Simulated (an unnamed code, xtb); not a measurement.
One start, two levels: C2H8F2Si2 (intended: SMILES C[Si](C)(F)[SiH2]F), torsions set: F4-Si2-Si5-F6 = -60 deg, H7-C1-Si2-Si5 = 60 deg, Si5-Si2-C3-H10 = 60 deg.

```xyz
14

C     -1.3082    -0.5558     1.1694
Si    -0.2107    -0.3833    -0.3302
C      1.4913    -1.0405     0.0633
F     -0.8689    -1.2557    -1.6141
Si    -0.0598     1.7715    -0.8929
F      0.9323     1.9288    -2.2470
H     -2.3184    -0.1619     0.9351
H     -1.3841    -1.6261     1.4506
H     -0.8737     0.0186     2.0132
H      1.9229    -0.4658     0.9082
H      1.4181    -2.1114     0.3434
H      2.1432    -0.9348    -0.8279
H     -1.4006     2.2903    -1.2005
H      0.5164     2.5262     0.2296
```
Charge 0, spin multiplicity 1.

With GFN2-xTB (xtb 6.7.1) the first stationary point (minimum) lies 10.3 kcal/mol below the start; the intended bonds are there; point group C1.

Question: What does PBE0/def2-TZVP, restricted (unnamed code) give from the same start?

Answer: The same connectivity: the first stationary point (minimum) lies 7.71 kcal/mol below the start; the intended bonds are there; point group C1.
Bond lengths (Å): C1–Si2 1.864, C1–H7 1.092, C1–H8 1.094, C1–H9 1.094, Si2–C3 1.862, Si2–F4 1.614, Si2–Si5 2.358, C3–H10 1.094, C3–H11 1.094, C3–H12 1.092, Si5–F6 1.610, Si5–H13 1.487, Si5–H14 1.490; angles (°): Si2–C1–H7 111.5, Si2–C1–H8 110.3, Si2–C1–H9 110.9, H7–C1–H8 108.0, H7–C1–H9 108.1, H8–C1–H9 108.0, C1–Si2–C3 112.1, C1–Si2–F4 107.6, C1–Si2–Si5 110.2, C3–Si2–F4 107.8, C3–Si2–Si5 111.4, F4–Si2–Si5 107.5, Si2–C3–H10 110.7, Si2–C3–H11 110.5 (the first ones only). PBE0: Another start of this set ends 0.22 kcal/mol lower at this level (same bonds; that end against this one: another conformation, C–Si–Si–F torsions 63° against 46/171°; Cs). Bonds are judged by distance (1.2 times the sum of covalent radii, 1.32 for bridging hydrogen, 1.5 where pieces are held stiffly; atoms across a flat four-ring of two O, N, S or halogen bridges, and doubly bridged s-block atoms, are not joined).
